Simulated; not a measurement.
Reaction (ligand exchange at a B–C bond): `CC(N)BF` + `N=CO` → `O/C=N/BF` + `CCN`

Gas-phase electronic energies from the program, PBE0-D4/def2-TZVP geometries. CBS: MP2 limit from def2 TZ/QZ plus the TZ coupled-cluster correction, frozen cores. This one scheme is used for every species. Functionals use def2-TZVPP. Each species was taken in one conformer, which may not be the lowest.

```
             level  ΔE (kJ/mol)
            PBE-D4        -96.7
           ωB97M-V        -90.3
            B2PLYP        -97.8
              PBE0        -96.2
    MP2/def2-TZVPP        -91.3
   CCSD/def2-TZVPP        -88.3
SCS-MP2/def2-QZVPP        -90.8
    CCSD/CBS(def2)        -87.3
```

(1) What does CCSD(T)/CBS give? (Estimate.)

Largest T1 diagnostic among the species: 0.015.

Results:

(1) The calculation gave: -87.2 kJ/mol. The listed levels differ from it by -9.5, -3.1, -10.6, -9.0, -4.1, -1.1, -3.6, -0.1 kJ/mol.

The D4 term adds +3.4 kJ/mol with B3LYP and +1.8 kJ/mol with PBE0; it sums over pairs of atoms, weighted by their polarisabilities, and B3LYP, whose exchange is more repulsive, gets the larger term. In def2-TZVPP, CCSD(T) changes the Hartree–Fock value by +8.2 kJ/mol (the triples alone add +0.1 kJ/mol) and MP2 changes it by +5.1 kJ/mol.

B3LYP here is the variant with VWN-RPA as its local correlation; programs differ in this.

CCSD(T)/CBS has its own doubt, a few kJ/mol and more with outer-core shells, so smaller differences from it don't rank the levels.

Wall-clock times of runs on species here (6 to 12 atoms): PBE-D4/def2-TZVPP single point (4 runs), 0.9 to 2.3 s each on 2 to 4 threads; wB97M-V/def2-TZVPP single point (4 runs), 3.4 to 9.5 s each on 2 to 4 threads; PBE0-D4/def2-TZVP relaxation (4 runs), 7.5 to 30 s each on 2 to 4 threads; CCSD(T)/def2-QZVPP single point, 9.2 min on 2 threads. They ran on Arm Neoverse V1 or Arm Neoverse V2 (where recorded). Some hosts were shared, so the times are rough. The program was a development build.
